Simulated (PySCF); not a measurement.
Cartesian coordinates in Å; atom numbers follow the order of the lines, from 1:
```xyz
8

Cu    0.236   -0.208    1.219
C    -0.238   -0.794    2.835
O    -0.581   -1.179    3.844
O     0.705    0.387   -0.363
C     0.131    0.416   -1.609
H    -0.904    0.825   -1.619
H     0.071   -0.585   -2.090
H     0.719    1.053   -2.302
```

One computed conformer, averaged over atoms made equivalent by symmetry, fast rotation or ring inversion, in vacuum, non-relativistic Hamiltonian. Geometry: PBE0-D3(BJ)/def2-SVP; GIAO B3LYP/pcSseg-1 (pcSseg-2 on Cu) shieldings; PySCF.

Chemical shifts δ = σref − σ; TMS for 13C (179.24 ppm) and 1H (31.38 ppm); 17O (334.04 ppm) vs H2O, all at this level.

| atoms | nucleus | count | δ (ppm) |
| --- | --- | --- | --- |
| C5 | 13C | 1 | 61.4 |
| H6/H7/H8 | 1H | 3 | ? |
| O3 | 17O | 1 | ? |
| C2 | 13C | 1 | 174.6 |
| O4 | 17O | 1 | 50.1 |

Estimate the values marked ?.

Results:


- H6/H7/H8: 4.09 ppm, hydrogen on a carbon bonded to O
- O3: 373.5 ppm, oxygen bonded to C

Shifts are as computed, not scaled to solution data. Of 1309 compounds with measured shifts, 239 miss one by over three times the rms of a fit or turn the order of signals round; such compounds aren't used in these exercises. Unscaled 17O shifts of doubly bonded oxygen tend to come out too high, by tens of ppm or more. Experimental scales use liquid or dissolved standards, which lie at an offset from isolated H2O (liquid H2O: subtract about 36 ppm).

Timing: the B3LYP/pcSseg-1 Cu:pcSseg-2 NMR shielding run behind this (8 atoms in its input) needed 46 s (wall time) on one thread of Intel Xeon at 2.5 GHz, with a peak memory of 0.84 GiB. The host was shared, so the time is rough.
